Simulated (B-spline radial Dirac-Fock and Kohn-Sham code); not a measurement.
## Subshell photoionisation cross sections of Db³⁺ against photon energy

System: the Db³⁺ ion, [Rn] 5f14 6d2 (predicted ground configuration).

Input of the calculation (task.json; shells as n, l, electrons):

```json
{"items": [{
  "Z": 105,
  "q": 3,
  "cfg": [[1, 0, 2], [2, 0, 2], [2, 1, 6], [3, 0, 2], [3, 1, 6], [3, 2, 10], [4, 0, 2], [4, 1, 6], [4, 2, 10], [4, 3, 14], [5, 0, 2], [5, 1, 6], [5, 2, 10], [5, 3, 14], [6, 0, 2], [6, 1, 6], [6, 2, 2]],
  "A": 268,
  "rrms": 5.9599,
  "do": ["binding", "quiet", "photo", "scan"],
  "hv": [92.6, 100, 120.0, 224.0, 400, 600, 933.0, 1020.0, 1350.0, 5250.0, 6000, 8047.8, 30000, 59318.2, 80000, 94000.0]
}]}
```

Run with: `python xray_run.py task.json out`

Level of theory: a relativistic central-field model (Hartree-Slater potential of the initial state, Latter tail, multipole expansion of the photon field, Dirac-Fock thresholds); a radial finite-basis atomic code. Values are in kb; a dash marks an energy below the computed threshold. Values for outer subshells far above threshold carry numerical ripple of a few per cent.

```csv
hν (eV),1s,3p3/2,5s,5f7/2,6p1/2
92.6,–,–,–,13000,1260
100,–,–,–,14100,1030
120,–,–,–,13400,632
224,–,–,–,527,96.8
400,–,–,–,235,19.0
600,–,–,–,303,7.06
933,–,–,21.3,195,3.28
1020,–,–,19.1,169,2.91
1350,–,–,13.3,99.7,2.06
5250,–,–,1.81,2.36,0.404
6000,–,–,1.46,1.51,0.335
8047.8,–,31.4,0.874,0.536,0.210
30000,–,1.61,0.0765,0.00280,0.0174
59318.2,–,0.255,0.0185,0.000140,0.00368
80000,–,0.108,0.00961,3.70e-05,0.00178
94000,–,0.0675,0.00669,1.81e-05,0.00119
```

At 94000 eV the multipoles beyond E1 give 28.4 % of 3p3/2, 5.2 % of 5s, 67.6 % of 5f7/2, 19.7 % of 6p1/2.
